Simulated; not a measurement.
Reactions of `O=CB(F)[SiH3]`.

Isolated molecules relaxed with PBE0-D4/def2-TZVP; ΔE leaves out vibrations. CCSD(T)/CBS adds triple-zeta CCSD(T) − MP2 to the extrapolated MP2 energy (def2 sets, frozen cores). This one scheme is used for every species. Double bonds are as drawn, so ΔE can hold a change between cis and trans. DFT in def2-TZVPP. B3LYP here is the variant with VWN-RPA as its local correlation; programs differ in this. For As outer-core shells are correlated without core-valence functions, which leaves a few kJ/mol of doubt a bond. Scalar relativity is left out up to krypton. One conformer a species, not always the lowest. Close contacts that the SMILES don't draw, and that count in the energies: H···Al 1.98 Å in `[CH3][AlH][SiH2]S[SiH3]`.

```json
{"reaction": "`O=CB(F)[SiH3]` + `C[SiH2]F` → `O=CBF` + `F[SiH2]C[SiH3]`", "CCSD(T)/CBS(def2) (kJ/mol)": "?"}
{"reaction": "`O=CB(F)[SiH3]` + `N/C=C(\\N)F` → `FB(F)[SiH3]` + `N/C=C(\\N)C=O`", "CCSD(T)/CBS(def2) (kJ/mol)": "-265"}
{"reaction": "`O=CB(F)[SiH3]` + acetonitrile → `CB(F)[SiH3]` + `N#CC=O`", "CCSD(T)/CBS(def2) (kJ/mol)": "1"}
{"reaction": "`O=CB(F)[SiH3]` + `N[AsH2]` → `[SiH3]N[AsH2]` + `O=CBF`", "CCSD(T)/CBS(def2) (kJ/mol)": "?"}
{"reaction": "`O=CB(F)[SiH3]` + `OC[SiH2]S` → `O=COC[SiH2]S` + `FB[SiH3]`", "CCSD(T)/CBS(def2) (kJ/mol)": "-47"}
{"reaction": "`O=CB(F)[SiH3]` + `[CH3][AlH][SiH2]S` → `[CH3][AlH][SiH2]S[SiH3]` + `O=CBF`", "CCSD(T)/CBS(def2) (kJ/mol)": "-103"}
{"reaction": "`O=CB(F)[SiH3]` + `[SiH3]SS` → `[SiH3]SS[SiH3]` + `O=CBF`", "CCSD(T)/CBS(def2) (kJ/mol)": "-83"}
```

Fill in the missing values. (Best estimate.)

The program gave: `O=CB(F)[SiH3]` + `C[SiH2]F` → `O=CBF` + `F[SiH2]C[SiH3]`: -23.4 kJ/mol; `O=CB(F)[SiH3]` + `N[AsH2]` → `[SiH3]N[AsH2]` + `O=CBF`: -77.3 kJ/mol.

Largest T1 diagnostic: 0.016, for `N#CC=O`.

Wall times of runs on species here (5 to 14 atoms): PBE0-D4/def2-TZVPP single point (19 runs), 0.55 to 6 s each on 2 to 4 threads, plus one NVIDIA H100 GPU for one of the runs; PBE0-D4/def2-TZVP vibrational analysis (13 runs), 12 s to 3.8 min each on 2 to 4 threads. They ran on various AMD EPYC, Arm Neoverse and Intel Xeon processors (where recorded). Some hosts and some GPUs were shared, so the times are rough. The program was a development build.
